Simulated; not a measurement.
Ideal-gas functions of H₃O₄Si−, SMILES `[O-][Si](O)(O)O` at 600 K and 1 bar, from a frequency run at PBE0-D4/def2-TZVPD.

Molar mass 95.11 g/mol, point group C3 (symmetry number 3), electronic degeneracy 1, moments of inertia 125.357, 125.365, 125.688 u Å². Harmonic wavenumbers (cm⁻¹, unscaled): 130, 130, 151, 310, 310, 355, 393, 393, 725, 813, 814, 909, 909, 936, 1140, 3916, 3916, 3916.

Use S(trans) = R[1.5 ln M + 2.5 ln T − 1.1517]; rotational temperatures θ = 24.2544 K / I; S(rot) = R[ln(√π/σ · √(T³/θAθBθC)) + 1.5]; for each mode x = 1.438777 ν̃/T, S = R[x/(eˣ − 1) − ln(1 − e⁻ˣ)] and H = RT x/(eˣ − 1); 1 cm⁻¹ = 0.0119627 kJ/mol; R = 8.31446 J/(mol·K).

Q: By hand: the entropy, in J/(mol·K).

A: Translation 180.2. Rotation: θ = 0.1935, 0.1935, 0.193 K, giving 108.4. Vibration, mode by mode: 18.04, 18.04, 16.81, 10.97, 10.97, 9.90, 9.11, 9.11, 4.69, 3.97, 3.96, 3.31, 3.31, 3.14, 2.14, 0.01, 0.01, 0.01, in all 127.5. Electronic 0.0. Sum 416.1 J/(mol·K).

Q: By hand: H − E and G − E in kJ/mol, counted from the electronic energy.

A: Zero-point energy ½ × 20166 × 0.0119627 = 120.6; thermal vibration 38.7; translation, rotation and pV give 4 RT = 20.0. H − E = 179.3 kJ/mol, and G − E = 179.3 − 600 × 416.1/1000 = -70.4 kJ/mol.

Vibration gives 31 % of the entropy, 36.1 J/(mol·K) of it from the modes under 150 cm⁻¹: soft modes count most, and the harmonic formula is weakest for them. The sum counts one conformer and one mirror image; others add a mixing term.

Wall times of runs on this molecule (8 atoms): PBE0-D4/def2-TZVPD relaxation, 62 s; PBE0-D4/def2-TZVPD vibrational analysis, 3.2 min. They ran on 2 threads (processor not recorded). The program was a development build.
